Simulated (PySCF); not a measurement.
## Telling isomers of C$_{9}$H$_{9}$N apart by NMR

Theory: GFN2-xTB geometry, σ from GIAO-PBE0/pcSseg-1, in PySCF 2.14 (fast rotation and ring inversion assumed for equivalent nuclei, no solvent model, no relativistic terms, single conformer).

δ = σ(ref) − σ, references computed at the same level: TMS for $^{1}$H and $^{13}$C. Where no couplings were computed, multiplicities follow the n + 1 count of equivalent neighbours, and m marks all less simple cases (inequivalent or close neighbours, rings, F or P nearby). Shifts are as computed. Against solution values, carbons near 30 ppm lie about +3 ppm off and those near 130 ppm about +5 ppm. Of 1211 compounds with measured shifts, 218 miss one by over three times the rms of a fit or turn the order of signals round; such compounds aren't used in these exercises.

(1) Tabulate the signals of `C#C/C(C#N)=C\CC(=C)C`, `C=C=CCc1ccncc1` and their relative energies.

(2) What is the quickest way to tell C#C/C(C#N)=C\CC(=C)C from C=C=CCc1ccncc1?

## Answers

(1) 
| SMILES | carbon types | δC | δH | E rel. (kcal/mol) |
| --- | --- | --- | --- | --- |
| C#C/C(C#N)=C\CC(=C)C | 4×C 2×CH 2×CH2 1×CH3 | 169.8, 150.1, 121.2, 120.9, 102.0, 95.4, 80.9, 45.6, 24.7 | 6.93 (t, 1H), 5.30 (m, 1H), 5.23 (m, 1H), 3.31 (d, 2H), 3.02 (s, 1H), 1.86 (s, 3H) | 40.6 |
| C=C=CCc1ccncc1 | 2×C 5×CH 2×CH2 | 220.1, 156.3, 156.0, 128.3, 97.7, 79.0, 42.3 | 8.92 (d, 2H), 7.25 (d, 2H), 5.31 (m, 1H), 5.02 (m, 2H), 3.33 (m, 2H) | 0.0 |

Energies are electronic energies at PBE0/pcSseg-1 on these geometries, without zero-point or thermal terms, each for the one conformer computed, which needn't be the lowest.

(2) Count the carbon signals: 9 against 7. The first has an alkyne carbon (C) at 80.9 ppm, the second a central carbon of an allene (C) at 220.1 ppm. Their most deshielded carbons lie at 169.8 and 220.1 ppm. In the proton spectra the most deshielded non-exchanging signals are 6.93 (t, 1H) and 8.92 (d, 2H).

Cost: of two timed runs behind this (PBE0/pcSseg-1 NMR shielding; inputs of 19 atoms), the shorter needed 36 s of wall time and the longer 38 s, on one thread (processor not recorded).
